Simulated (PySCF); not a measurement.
Species: C₇H₁₀.
Z-matrix (Å and degrees, PBE0-D3(BJ)/def2-SVP geometry), rows numbered from 1:
```
C 
C   1  1.3324
C   2  1.5092  1  125.03
C   3  1.5124  2  109.66  1   115.91
C   4  1.3331  3  126.09  2   131.80
C   3  1.5028  2  110.11  1  -119.12
C   6  1.3324  3  125.17  2   122.04
H   1  1.0931  2  121.46  3  -179.65
H   1  1.0950  2  121.42  3     0.58
H   2  1.0977  1  119.59  3   179.48
H   3  1.1057  2  107.65  1    -0.84
H   4  1.0969  3  114.47  2   -48.33
H   5  1.0930  4  121.09  3   179.58
H   5  1.0940  4  121.65  3     0.45
H   6  1.0978  3  115.50  2   -57.56
H   7  1.0949  6  121.43  3     0.54
H   7  1.0932  6  121.50  3  -179.36
```

Computed, not measured: delta-SCF UKS SCAN, pcX-2 on the ionised atom, pcseg-1 elsewhere, spin-free X2C in PySCF 2.14.0. Binding energies are ΔSCF values: E(core-ionised, relaxed orbitals) − E(ground state) at a fixed geometry, referred to the vacuum level.

One binding energy is withheld.

| atom(s) | bonded to | level | binding energy (eV) |
| --- | --- | --- | --- |
| C1/C5/C7 | C (double bond) and 2 H | C 1s | 290.06 |
| C2/C4/C6 | C (double bond), C and H | C 1s | ? |
| C3 | 3 C and H | C 1s | 290.92 |

(1) Fill in C 1s for C2/C4/C6.

## Answers

(1) 290.42 eV (alkene CH carbon). The nearest listed C 1s value is that of C1/C5/C7; the shift against it is +0.36 eV.

Lowest listed C 1s: C1/C5/C7, bonded to C (double bond) and 2 H. Highest, 0.86 eV above it: C3, bonded to 3 C and H. Summing the Pauling electronegativity differences to the bonded atoms, each weighted by its formal bond order, gives -0.70 for the lowest site and -0.35 for the highest; no listed site has a larger sum than the highest.

Express the binding energy of C 1s of C1/C5/C7 in atomic units and per mole.

290.06 eV = 10.6595 Eh = 27987 kJ/mol.

One atom of each set of topologically equivalent atoms was ionised and stands for the set; in this conformer not all members are related by symmetry, and their own values weren't computed. Isolated species at its PBE0-D3(BJ)/def2-SVP geometry (one conformer only).

Hardware: one thread of an x86-64 server, no GPU, on a shared host. Cost: 53 s of wall time.
